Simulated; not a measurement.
C2H3ClF2Si, SMILES F[SiH](F)/C=C\Cl.

The structure is a stationary point at PBE-D3(BJ)/def2-SVP. The structure was generated by enumeration; whether it is a known compound was not checked. Other conformers were not sampled.

Two levels are set side by side: PBE/def2-SVPD and PBE0/def2-SVPD. Energy differences of separate SCF runs at the same geometry; the states with an electron removed or added have multiplicity 2 and 2. Differences are taken from unrounded values.

| quantity | PBE |
|---|---|
| vertical ionisation energy (eV) | 10.28 |
| vertical singlet–triplet gap (eV) | 3.82 |

Q: These are the PBE values. What does PBE0 give? (Estimate from the structure and the level; the computed values follow.)

A: 
```csv
quantity,PBE0,PBE minus PBE0
vertical ionisation energy (eV),10.45,-0.18
vertical singlet–triplet gap (eV),3.71,0.11
```
